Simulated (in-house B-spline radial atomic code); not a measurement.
Successive ionisation energies of mendelevium; each step leads to the configuration of the next row (after the last: bare). Dirac energy differences include first-order Breit, QED and recoil terms. NIST's values go from ground level to ground level; the uncertainty of those that are theory runs from under 0.1 % in few-electron ions to several per cent in heavy many-electron ones. Computed with a B-spline radial code for spherical atoms: Dirac-Hartree-Fock, jj configuration that fills j = l - 1/2 first, finite nuclei.

A number in brackets counts the electrons of a j subshell.

```tsv
ion	configuration	ionisation energy (eV)	tabulated value (eV)	tabulated kind	computed minus tabulated (eV)	highest orbital	largest mean radius (bohr)
Md88+	[Ne] 3s2 3p1/2(1)	14784.8	14800	tabulated theory	-15	3p1/2	0.11929
Md89+	[Ne] 3s2	15230.0	15200	tabulated theory	30	3s1/2	0.11894
Md90+	[Ne] 3s1	15436.3	15400	tabulated theory	36	3s1/2	0.11856
Md91+	[He] 2s2 2p6	31013.8	31000	tabulated theory	14	2p3/2	0.049314
Md92+	[He] 2s2 2p1/2(2) 2p3/2(3)	31504.8	31500	tabulated theory	5	2p3/2	0.049088
Md93+	[He] 2s2 2p1/2(2) 2p3/2(2)	31999.4	32000	tabulated theory	-1	2p3/2	0.048864
Md94+	[He] 2s2 2p1/2(2) 2p3/2(1)	32497.6	32500	tabulated theory	-2	2p3/2	0.048642
Md95+	[He] 2s2 2p1/2(2)	39450.6	39500	tabulated theory	-49	2p1/2	0.047434
Md96+	[He] 2s2 2p1/2(1)	40141.2	40100	tabulated theory	41	2p1/2	0.047239
Md97+	[He] 2s2	40995.7	41000	tabulated theory	-4	2s1/2	0.047044
Md98+	[He] 2s1	41535.8	41548	tabulated theory	-12	2s1/2	0.046874
Md99+	1s2	162063.0	162066	tabulated theory	-3	1s1/2	0.01175
Md100+	1s1	164761.6	164764	tabulated theory	-2	1s1/2	0.011689
```

(1) Where is the largest jump?

Answers

(1) From Md98+ to Md99+, by a factor of 3.90 (41536 to 162060 eV); the highest orbital goes from 2s1/2 to 1s1/2.

Timing: 13 timed runs behind this needed 0.1 to 0.67 s of wall time each (median 0.19 s), on one thread (processor not recorded).
